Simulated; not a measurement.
AlCl2Me (CH3AlCl2). Charge 0, multiplicity 1. Geometry relaxed at PBE0-D4/def2-SVP.

| atom | x (Å) | y (Å) | z (Å) |
| --- | --- | --- | --- |
| Al1 | 0.097 | -0.535 | 0.785 |
| Cl2 | 1.676 | -1.903 | 0.997 |
| Cl3 | -1.220 | -0.383 | 2.412 |
| C4 | -0.115 | 0.535 | -0.809 |
| H5 | 0.512 | 1.439 | -0.736 |
| H6 | -1.157 | 0.862 | -0.943 |
| H7 | 0.207 | -0.015 | -1.707 |

Question: Estimate the harmonic wavenumbers at RKS PBE0-D4/def2-SVP (unscaled). Is this a minimum?

Answer: 11i, 155, 156, 190, 427, 583, 653, 706, 721, 1213, 1417, 1419, 3056, 3156, 3177 cm⁻¹. Yes, no mode is imaginary beyond noise. Zero-point energy 101.8 kJ/mol. Run time 20 s (4 threads of Arm Neoverse V2 on a shared host).
